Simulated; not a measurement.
Isolated molecules relaxed with PBE0-D4/def2-TZVP; ΔE leaves out vibrations. CCSD(T)/CBS adds triple-zeta CCSD(T) − MP2 to the extrapolated MP2 energy (def2 sets, frozen cores). DFT in def2-TZVPP. B3LYP here is the variant with VWN-RPA as its local correlation; programs differ in this. HSE06 is defined as in plane-wave codes. def2 core potentials past Kr. For Sn outer-core shells are correlated without core-valence functions, which leaves a few kJ/mol of doubt a bond. One conformer a species, not always the lowest.

Reaction (redistribution): `[Cl][Sn][Cl]` + `C[S][SnH2][Cl]` → `C[S][Sn][Cl]` + `[Cl][SnH2][Cl]`

(1) Is it downhill or uphill in electronic energy at CCSD(T)/CBS, and by how much? (Best estimate.)

(2) What do these levels give: PBE-D4, BLYP-D4, HSE06-D4, revPBE, PBE0, B3LYP, MP2/def2-SVP, CCSD(T)/def2-SVP, CCSD/def2-TZVPP, CCSD(T)/def2-TZVPP, MP2/CBS(def2), CCSD/CBS(def2)? (An estimate is asked.)

Largest T1 diagnostic among the species: 0.015.

## Answers

(1) Computed: Uphill: ΔE = +0.06 eV.

(2) The program gave: PBE-D4 0.03, BLYP-D4 0.04, HSE06-D4 0.04, revPBE 0.05, PBE0 0.05, B3LYP 0.05, MP2/def2-SVP -0.02, CCSD(T)/def2-SVP -0.02, CCSD/def2-TZVPP 0.06, CCSD(T)/def2-TZVPP 0.04, MP2/CBS(def2) 0.07, CCSD/CBS(def2) 0.08 eV.

At CCSD(T), def2-SVP lies −0.08 eV from the extrapolated value and def2-TZVPP −0.02 eV. Leaving LDA and LC-ωPBE aside and taking each functional with its dispersion term where it has one, the values, not all of them listed here, spread over 0.05 eV, from r2SCAN-D4 to ωB97X-V. LDA lies −0.04 eV from PBE without D4.

Wall-clock times of runs on species here (3 to 9 atoms): HSE06-D4/def2-TZVPP single point, 1.7 s; PBE-D4/def2-TZVPP single point (4 runs), 1.3 to 5 s each; CCSD(T)/def2-SVP single point (4 runs), 0.75 to 10 s each; r2SCAN-D4/def2-TZVPP single point (4 runs), 2.8 to 8.5 s each; wB97X-V/def2-TZVPP single point (4 runs), 3.8 to 16 s each; PBE0-D4/def2-TZVP relaxation (4 runs), 7.5 to 72 s each. They ran on 2 threads (processor not recorded). The program was a development build.
